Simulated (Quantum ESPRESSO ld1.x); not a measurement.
The numbers below are computed, except where a source is named.
Np34+, 59 electrons, occupied as [Xe] 4f3 6s2 (not the ground configuration). Level of theory: Dirac Kohn-Sham, PW91, spin-unpolarised, spherical densities, point nucleus; open shells are shared between the two j in proportion to 2j + 1 (ld1.x of Quantum ESPRESSO 7.5).

Normalised radial functions P(r) = r R(r) (large component), r in bohr:

r,5s1/2,6p1/2
0.0007083,0.1528,0.0177
0.0008115,0.1668,0.0199
0.0009297,0.1817,0.0224
0.001074,0.1985,0.0254
0.00123,0.2152,0.0287
0.001409,0.2326,0.0325
0.001615,0.2507,0.0370
0.00185,0.2690,0.0421
0.002119,0.2873,0.0480
0.002428,0.3052,0.0548
0.002782,0.3222,0.0628
0.003187,0.3374,0.0720
0.003681,0.3507,0.0834
0.004217,0.3596,0.0959
0.004831,0.3636,0.1104
0.005535,0.3612,0.1269
0.006342,0.3508,0.1457
0.007266,0.3309,0.1669
0.008324,0.2995,0.1905
0.009537,0.2552,0.2162
0.01093,0.1967,0.2438
0.01262,0.1185,0.2739
0.01446,0.0300,0.3020
0.01656,-0.0710,0.3278
0.01898,-0.1804,0.3487
0.02174,-0.2917,0.3612
0.02491,-0.3961,0.3613
0.02854,-0.4815,0.3445
0.03269,-0.5341,0.3060
0.03746,-0.5395,0.2420
0.04326,-0.4792,0.1444
0.04956,-0.3521,0.0257
0.05678,-0.1586,-0.1119
0.06505,0.0856,-0.2550
0.07453,0.3491,-0.3834
0.08538,0.5847,-0.4716
0.09782,0.7360,-0.4922
0.1121,0.7482,-0.4232
0.1284,0.5866,-0.2567
0.1483,0.2305,0.0080
0.1699,-0.2206,0.2932
0.1946,-0.6724,0.5387
0.223,-0.9865,0.6606
0.2555,-1.0372,0.5916
0.2927,-0.7616,0.3138
0.3353,-0.1981,-0.1151
0.3842,0.5119,-0.5615
0.4402,1.1676,-0.8515
0.5083,1.5991,-0.8255
0.5824,1.6630,-0.4421
0.6672,1.4288,0.1828
0.7644,1.0301,0.8256
0.8758,0.6230,1.2499
1.003,0.3128,1.3267
1.15,0.1281,1.0959
1.317,0.0419,0.7241
1.509,0.0107,0.3836
1.743,0.0018,0.1495
1.997,0.0002,0.0466
2.287,0.0000,0.0109
2.621,0.0000,0.0018
3.002,0.0000,0.0002

5s1/2: eigenvalue -1328.8 eV, 4 radial nodes at r = 0.0151, 0.0622, 0.159, 0.349 bohr, <r> = 0.557 bohr, 90 % of the charge inside 0.776 bohr. 6p1/2 (empty): eigenvalue -750.70 eV, 4 radial nodes at r = 0.0509, 0.148, 0.324, 0.643 bohr, <r> = 0.928 bohr, 90 % of the charge inside 1.28 bohr.

Timing: the calculation behind this needed 1.1 s on one thread (processor not recorded).
